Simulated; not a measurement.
The numbers below are computed, except where a source is named.
Mo2+, configuration [Kr] 4d4 (the NIST ground configuration). Code: a radial shooting solver on a logarithmic mesh with Libxc functionals. Model: Dirac Kohn-Sham, Wu-Cohen GGA, spin-unpolarised, spherical densities, finite nucleus; open shells are shared between the two j in proportion to 2j + 1; Fermi nuclear charge, rms radius 4.4091 fm.

Spin-orbit splittings of the eigenvalues, e(l+1/2) - e(l-1/2), with zeta = 2 splitting/(2l+1) and mean radii in bohr:

| shell | occ. | splitting (eV) | zeta (eV) | <r> j=l-1/2 | <r> j=l+1/2 |
|---|---|---|---|---|---|
| 2p | 6 | 106.6 | 71.05 | 0.1308 | 0.1353 |
| 3p | 6 | 17.55 | 11.70 | 0.4235 | 0.4340 |
| 3d | 10 | 3.322 | 1.329 | 0.4133 | 0.4168 |
| 4p | 6 | 2.533 | 1.689 | 1.207 | 1.237 |
| 4d | 4 | 0.2521 | 0.1008 | 1.713 | 1.729 |

The run behind this took 0.15 s on one thread (processor not recorded).
